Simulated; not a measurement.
`C[Si](C)(C)N` + HCl → chlorotrimethylsilane + NH₃  (ligand exchange at the Si–N bond)

Computed with an electronic-structure code on PBE0-D4/def2-TZVP structures; ΔE is electronic, products minus reactants. CCSD(T)/CBS adds triple-zeta CCSD(T) − MP2 to the extrapolated MP2 energy (def2 sets, frozen cores). This one scheme is used for every species. DFT in def2-TZVPP. Each species was taken in one conformer, which may not be the lowest.

`C[Si](C)(C)N`:

Cartesian coordinates in Å:
```
C 0.608 0.867 1.467
Si 0.029 0.069 -0.131
C -1.834 -0.081 -0.087
C 0.848 -1.604 -0.296
N 0.429 0.970 -1.553
H 0.334 0.263 2.338
H 1.695 0.989 1.476
H 0.163 1.858 1.596
H -2.161 -0.650 0.788
H -2.207 -0.585 -0.981
H -2.309 0.903 -0.032
H 0.498 -2.124 -1.190
H 0.633 -2.233 0.572
H 1.935 -1.507 -0.367
H -0.049 1.836 -1.746
H 1.389 1.028 -1.855
```

HCl:

```xyz
2

Cl   -0.328    0.508    0.207
H     0.328   -0.508   -0.207
```

`C[Si](C)(C)Cl`:

```xyz
14

C    -1.611    0.408   -0.648
Si    0.048    0.350    0.195
C     0.121   -1.009    1.466
C     1.436    0.206   -1.038
Cl    0.297    2.153    1.200
H    -2.415    0.538    0.080
H    -1.794   -0.521   -1.196
H    -1.659    1.237   -1.358
H    -0.669   -0.889    2.211
H     1.081   -1.005    1.987
H    -0.005   -1.985    0.989
H     1.353   -0.731   -1.598
H     2.406    0.219   -0.537
H     1.411    1.032   -1.752
```

NH₃:

Z-matrix (Å, degrees):
```
N
H 1 1.013
H 1 1.013 2 107.1
H 1 1.013 2 107.1 3 -114.5
```

```tsv
species	r2SCAN0 energy (Eh)
`C[Si](C)(C)N`	-465.18518
HCl	-460.78275
`C[Si](C)(C)Cl`	-869.45216
NH₃	-56.54138
```

(1) Work out ΔE.

(2) What do rigid-rotor, harmonic-oscillator terms from PBE0-D4/def2-TZVP frequencies (298.15 K, 1 bar) make of the CCSD(T)/CBS value? (Best estimate.)

Largest T1 diagnostic among the species: 0.009.

Results:

(1) ΔE = (-869.45216) + (-56.54138) − (-465.18518) − (-460.78275) = -0.02561 Eh = -0.70 eV. CCSD(T)/CBS gives -0.67 eV.

(2) Computed: ΔZPE = +0.10 eV, ΔH = -0.57 eV, ΔS = -8 J/(mol·K), ΔG = -0.55 eV.

Leaving LDA and LC-ωPBE aside and taking each functional with its dispersion term where it has one, the values, not all of them listed here, spread over 0.08 eV, from B97M-V to CAM-B3LYP-D4. LDA lies +0.08 eV from PBE without D4.

Wall-clock times of runs on species here (2 to 16 atoms): PBE0-D4/def2-TZVPP single point (4 runs), 0.2 to 4.8 s each; CAM-B3LYP-D4/def2-TZVPP single point (4 runs), 0.25 to 5.5 s each; B3LYP-D4/def2-TZVPP single point (4 runs), 0.25 to 8 s each; B97M-V/def2-TZVPP single point (4 runs), 0.7 to 12 s each; PBE0-D4/def2-TZVP vibrational analysis (4 runs), 1.5 s to 4.7 min each; CCSD(T)/def2-TZVPP single point (4 runs), 0.25 s to 16 min each. They ran on 2 to 8 threads of various AMD EPYC and Arm Neoverse processors (where recorded). Some hosts were shared, and the program was a development build.
